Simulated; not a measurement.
**One reagent, a row of partners**

Four-centre ligand exchange: H₂O meets different compounds of Si. Each row is one chosen step, not always the lowest open to these reactants.

Gas-phase electronic energies, without zero-point energy, by CCSD(T) at an estimated basis limit (MP2 extrapolated from triple and quadruple zeta, plus CCSD(T) − MP2 in triple zeta); the program, def2-TZVPP and QZVPP, frozen cores, core potentials past krypton, open shells unrestricted and without spin–orbit coupling, on PBE0-D4/def2-TZVP structures. Extrapolation: Hartree–Fock as exp(−7.88 √X), correlation as X^−2.97. All energies, in kcal/mol, count from the separated reactants, without counterpoise correction; the start and end structures are the complexes reached by relaxing down from the saddle, and deeper ones may exist. Brackets give SMILES, or, where every atom is bracketed, only which atoms are joined. Steps whose reference was doubtful or whose search ended elsewhere are left out.

| reactants | products | broken | formed | start structure | saddle | end structure | saddle by PBE-D4/TZ |
| --- | --- | --- | --- | --- | --- | --- | --- |
| CH₇NSi ([CH3][SiH2][NH2]) + H₂O | CH₆OSi ([CH3][SiH2][OH]) + NH₃ | H–O, N–Si | H–N, O–Si | -5.93 | 22.65 | -13.91 | 14.70 |
| Si₃N₂H₉ ([SiH3][NH][SiH][NH][SiH3]) + H₂O | Si₂NH₆O ([OH][SiH][NH][SiH3]) + SiNH₅ ([NH2][SiH3]) | H–O, N–Si | H–N, O–Si | -4.11 | 20.02 | -10.70 | 11.36 |
| SiH₄S ([SiH3][SH]) + H₂O | SiH₄O ([OH][SiH3]) + H₂S | H–O, S–Si | H–S, O–Si | -3.42 | ? | -8.99 | 17.46 |
| Si₂H₅Cl ([SiH3][SiH2][Cl]) + H₂O | Si₂H₆O ([OH][SiH2][SiH3]) + HCl | Cl–Si, H–O | Cl–H, O–Si | -3.59 | 18.36 | -1.63 | 14.03 |
| SnSiH₆ ([SiH3][SnH3]) + H₂O | SnH₄O ([OH][SnH3]) + SiH₄ | H–O, Si–Sn | H–Si, O–Sn | -2.88 | 42.79 | 2.31 | 33.35 |
| SiNH₄F ([NH2][SiH2][F]) + H₂O | SiNH₅O ([NH2][SiH2][OH]) + HF | F–Si, H–O | F–H, O–Si | -3.09 | 25.99 | 3.19 | 18.72 |

Q: Fit a straight line of the saddle against the PBE-D4 saddle to the 5 complete rows, and use it to predict the missing value.

A: Means: x̄ = 18.43, ȳ = 25.96. Σ(x − x̄)(y − ȳ) = 338.9 and Σ(x − x̄)² = 305.9, so the slope is 1.108 (correlation 0.98). For x = 17.46: y = 25.96 + 1.108 × (17.46 − (18.43)) = 24.89 kcal/mol. The calculation gives 24.55 kcal/mol, so the line misses by 0.34 kcal/mol.

Above its own start structure that saddle lies 27.98 kcal/mol.

Q: How do the PBE-D4 saddles lie against the coupled-cluster estimate?

A: All lower, by 4.34 to 9.44 kcal/mol.

The T1 diagnostic stays at or below 0.015. ⟨S²⟩ of the unrestricted Hartree–Fock references: 0.75 to 0.76 (a pure state has 0.75). The filled d shells of Sn are correlated in sets not built for that, so values that involve them are less sure.

For scale, one of the runs: CCSD(T)/def2-TZVPP, 373 basis functions, launched by `dft run in.yaml --threads 4 --pin off --events-out ev --progress --plain --max-ram 63488MiB --backend cuda --devices 0, --max-vram 37GiB`. Hardware: 4 CPU threads of an AMD EPYC 7R13 and a share of one NVIDIA H100, shared host. Wall time 56 s; peak host memory 0.91 GiB.
